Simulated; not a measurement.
Reactions of `[OH][Ge]([OH])([OH])[SiH3]`.

Gas-phase electronic energies from the program, PBE0-D4/def2-TZVP geometries. CBS: MP2 limit from def2 TZ/QZ plus the TZ coupled-cluster correction, frozen cores. This one scheme is used for every species. Functionals use def2-TZVPP. B3LYP here is the variant with VWN-RPA as its local correlation; programs differ in this. No spin–orbit coupling; open shells (•) take unrestricted orbitals. def2 core potentials past Kr. For Ge, Sn outer-core shells are correlated without core-valence functions, which leaves a few kJ/mol of doubt a bond. Scalar relativity is left out up to krypton. Each species was taken in one conformer, which may not be the lowest.

```csv
reaction,B2PLYP (kJ/mol),MP2/CBS(def2) (kJ/mol),B3LYP-D4 (kJ/mol),ωB97X-V (kJ/mol),CCSD(T)/CBS(def2) (kJ/mol)
`[OH][Ge]([OH])([OH])[SiH3]` + `O[SiH2]CCl` → `[OH][Ge]([OH])([SiH3])[Cl]` + `OC[SiH2]O`,3,10,-2,1,7
`[OH][Ge]([OH])([OH])[SiH3]` + HCl → `[OH][Ge]([OH])([SiH3])[Cl]` + H₂O,-40,-46,-44,-40,-42
`[OH][Ge]([OH])([OH])[SiH3]` → `[OH][Ge]([OH])[OH]`• + `[SiH3]`•,299,332,297,323,329
`[OH][Ge]([OH])([OH])[SiH3]` + `CC1N[SiH2]1` → `CC1[SiH2]N1[SiH3]` + `[OH][GeH]([OH])[OH]`,-53,-60,-49,-50,-52
`[OH][Ge]([OH])([OH])[SiH3]` + `N[SiH2]F` → `F[SiH2]N[SiH3]` + `[OH][GeH]([OH])[OH]`,-36,-41,-30,-34,-36
`[OH][Ge]([OH])([OH])[SiH3]` → `[OH][GeH2][SiH](O)O`,-94,-97,-97,-92,-95
`[OH][Ge]([OH])([OH])[SiH3]` + `CNB[SiH3]` → `CN([SiH3])B[SiH3]` + `[OH][GeH]([OH])[OH]`,-8,-19,-6,-10,-13
`[OH][Ge]([OH])([OH])[SiH3]` + GeH₄ → `[OH][Ge]([OH])([SiH3])[GeH3]` + H₂O,34,24,26,35,25
`[OH][Ge]([OH])([OH])[SiH3]` + `[OH][SnH2][OH]` → `[OH][SnH2][O][SiH3]` + `[OH][GeH]([OH])[OH]`,-90,-93,-83,-86,-88
`[OH][Ge]([OH])([OH])[SiH3]` → `O[SiH](O)[O][GeH3]`,-226,-230,-222,-219,-225
```

Largest T1 diagnostic: 0.015, for `[OH][Ge]([OH])[OH]`•.

Wall times of runs on species here (2 to 15 atoms): PBE0-D4/def2-TZVPP single point (21 runs), 0.2 to 6.5 s each on 2 to 4 threads, plus one NVIDIA H100 GPU for one of the runs; PBE0-D4/def2-TZVP vibrational analysis (15 runs), 0.8 s to 3.6 min each on 2 to 4 threads, plus one NVIDIA H100 GPU for one of the runs. They ran on various AMD EPYC and Arm Neoverse processors (where recorded). Some hosts and some GPUs were shared, so the times are rough. The program was a development build.
